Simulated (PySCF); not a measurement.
MNa for M along the sixth-period p block

PBE0 with double-zeta basis sets in PySCF, for the lowest determinant that a PBE0 search found; no spin–orbit coupling. De refers to high-spin ground-configuration atoms. A positive dipole means M(−)Na(+).

```csv
M,basis,state (unpaired electrons),Re (Å),ωe (cm⁻¹),De (eV),μ (D)
Tl,def2-SVP,singlet (closed shell),3.276,133,0.73,1.28
Pb,def2-SVP,"quartet (σ ↑, π ↑↑)",2.968,165,1.06,6.59
Bi,def2-SVP,triplet (π ↑↑),2.991,186,1.10,6.18
At,def2-SVP,singlet (closed shell),2.801,236,2.98,8.74
```

(1) By what factor does the well depth vary along the series?

The state changes along the series, so neighbouring rows are not always alike in their bonding.

Closed-shell solutions of metal pairs were not tested for spin polarisation, which can lower them a little. Spin–orbit coupling is left out, which matters for elements this heavy, above all for dissociation energies. States were picked by a PBE0 search and need not be the measured ground states.

Results:

(1) At PBE0 it runs from 0.73 eV (NaTl) to 2.98 eV (NaAt), a factor of 4.08.
